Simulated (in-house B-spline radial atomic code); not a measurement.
Whole-atom quantities along the 67-electron series, configuration [Kr] 4d10 4f14 5s2 5p5. Computed with an all-electron radial atomic-structure program (B-spline basis): non-relativistic Hartree-Fock, average of the configuration, point nuclei.

For ions that NIST doesn't list, the configuration is carried over from the isoelectronic series.

This level leaves out relativity, spin-orbit splitting included, which matters for heavy ions.

```json
{"ion": "Cn45+", "Z": "112", "E/Z² (Eh)": "-3.1774", "Σ<r²> (bohr²)": "4.749", "n(0)/Z³ (bohr⁻³)": "0.72684", "Lamb diamagnetic shielding (ppm)": "14283.6", "repulsion over attraction": "0.11552"}
{"ion": "Fl47+", "Z": "114", "E/Z² (Eh)": "-3.192", "Σ<r²> (bohr²)": "4.5044", "n(0)/Z³ (bohr⁻³)": "0.72725", "Lamb diamagnetic shielding (ppm)": "14578", "repulsion over attraction": "0.11385"}
{"ion": "Mc48+", "Z": "115", "E/Z² (Eh)": "-3.1991", "Σ<r²> (bohr²)": "4.3892", "n(0)/Z³ (bohr⁻³)": "0.72746", "Lamb diamagnetic shielding (ppm)": "14725.2", "repulsion over attraction": "0.11303"}
{"ion": "Lv49+", "Z": "116", "E/Z² (Eh)": "?", "Σ<r²> (bohr²)": "?", "n(0)/Z³ (bohr⁻³)": "?", "Lamb diamagnetic shielding (ppm)": "?", "repulsion over attraction": "?"}
{"ion": "Ts50+", "Z": "117", "E/Z² (Eh)": "?", "Σ<r²> (bohr²)": "?", "n(0)/Z³ (bohr⁻³)": "?", "Lamb diamagnetic shielding (ppm)": "?", "repulsion over attraction": "?"}
{"ion": "Og51+", "Z": "118", "E/Z² (Eh)": "-3.22", "Σ<r²> (bohr²)": "4.0698", "n(0)/Z³ (bohr⁻³)": "0.72805", "Lamb diamagnetic shielding (ppm)": "15166.7", "repulsion over attraction": "0.11064"}
```

**Question.** Fill in the row of Lv49+.

**Answer.** E/Z² (Eh): -3.2062; Σ<r²> (bohr²): 4.2786; n(0)/Z³ (bohr⁻³): 0.72766; Lamb diamagnetic shielding (ppm): 14872.4; repulsion over attraction: 0.11222.

**Question.** Fill in the row of Ts50+.

**Answer.** E/Z² (Eh): -3.2131; Σ<r²> (bohr²): 4.1722; n(0)/Z³ (bohr⁻³): 0.72786; Lamb diamagnetic shielding (ppm): 15019.6; repulsion over attraction: 0.11142.

**Question.** With what power of Z does the column «Σ<r²> (bohr²)» change over this range?

**Answer.** A fit of the logarithm of its size against log Z from Z = 112 to 118 has slope -2.96. Unscreened non-relativistic hydrogenic orbitals would give -2.

Cost: 6 timed runs behind this took 0.06 to 0.11 s of wall time each (median 0.09 s), on one thread (processor not recorded).
